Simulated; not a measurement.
The seaborgium anion Sg- inside a hard spherical wall (all orbitals vanish at R), configuration held at [Rn] 5f14 6d5 7s2 and not refilled when levels cross. Method: scalar-relativistic Kohn-Sham, LDA (Slater exchange, Perdew-Wang correlation), spin-polarised, spherical densities, finite nucleus; open shells are filled with parallel spins first (spin-orbit coupling, left out, can overturn this in heavy ions); Fermi nuclear charge, rms radius 5.97 fm (estimated from 0.836 A^(1/3) + 0.57 fm); computed with a radial shooting solver on a logarithmic mesh with Libxc functionals. Eigenvalues in eV for spin up, with the zero of energy where the potential of the charges vanishes at infinity; a dash marks a level that is unbound or too diffuse for the functional's potential to be trusted. A positive occupied level is held by the wall or, in an anion where self-interaction has pushed it up, behind a barrier. The pressure on the wall is -dE/dV.

\begin{tabular}{lrrrrrrrrr}
R (bohr) & E (hartree) & kinetic (hartree) & e(6p) & e(5f) & e(7s) & e(6d) & e(7p, empty) & e(7d, empty) & pressure (GPa) \\ \hline
15 & -40435.4004 & 51203.325 & -34.039 & -22.701 & -1.725 & 1.768 & 2.597 & 3.838 & 0.00197 \\
10 & -40435.3956 & 51203.345 & -33.617 & -22.271 & -1.416 & 2.134 & 3.435 & 6.712 & 0.0762 \\
5 & -40435.0756 & 51204.805 & -27.544 & -15.875 & 3.874 & 7.588 & 12.628 & 26.699 & 32.2 \\
4 & -40434.3921 & 51207.503 & -21.801 & -9.519 & 11.194 & 13.618 & 24.478 & 46.615 & 180 \\
3.5 & -40433.4851 & 51211.015 & -16.902 & -3.928 & 19.407 & 19.497 & 37.327 & 65.940 & 496 \\
2.5 & -40426.0585 & 51240.241 & 6.522 & 22.024 & 72.082 & 51.246 & 111.75 & 163.91 & 6560 \\
\end{tabular}

Time and hardware: 6 timed runs behind this took 0.27 to 0.37 s of wall time each (median 0.29 s), on one thread (processor not recorded).
